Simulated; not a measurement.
Results of a calculation; reference values are marked as such.
Sg83+, 23 electrons, occupied as [Ar] 3d5. Level of theory: Dirac Kohn-Sham, PBE, spin-unpolarised, spherical densities, point nucleus; open shells are shared between the two j in proportion to 2j + 1 (a radial shooting solver on a logarithmic mesh with Libxc functionals).

Normalised radial functions P(r) = r R(r) (large component), r in bohr:

r,2p3/2,3p1/2,3d3/2
0.001247,0.0522,0.2954,0.0011
0.001717,0.0920,0.3799,0.0022
0.002365,0.1605,0.4932,0.0043
0.003283,0.2802,0.6495,0.0087
0.004521,0.4741,0.8522,0.0178
0.006225,0.7833,1.1124,0.0366
0.008642,1.2664,1.4327,0.0768
0.0119,1.9329,1.7580,0.1571
0.01639,2.7730,1.9938,0.3140
0.02257,3.6550,1.9511,0.6031
0.03133,4.3008,1.3556,1.1026
0.04315,4.2927,0.0741,1.8085
0.05942,3.4502,-1.6651,2.6012
0.08249,2.0296,-3.0744,3.1261
0.1136,0.8037,-3.1477,2.9028
0.1564,0.1831,-1.9705,1.9111
0.2154,0.0196,-0.6911,0.7849
0.2991,0.0007,-0.1079,0.1601
0.4118,0.0000,-0.0063,0.0135

2p3/2: eigenvalue -30759 eV, 0 radial nodes, <r> = 0.0472 bohr, 90 % of the charge inside 0.0768 bohr. 3p1/2: eigenvalue -14638.0 eV, 1 radial node at r = 0.0438 bohr, <r> = 0.105 bohr, 90 % of the charge inside 0.160 bohr. 3d3/2: eigenvalue -12023.4 eV, 0 radial nodes, <r> = 0.106 bohr, 90 % of the charge inside 0.163 bohr.

The calculation behind this took 0.06 s (wall time) on one thread (processor not recorded).
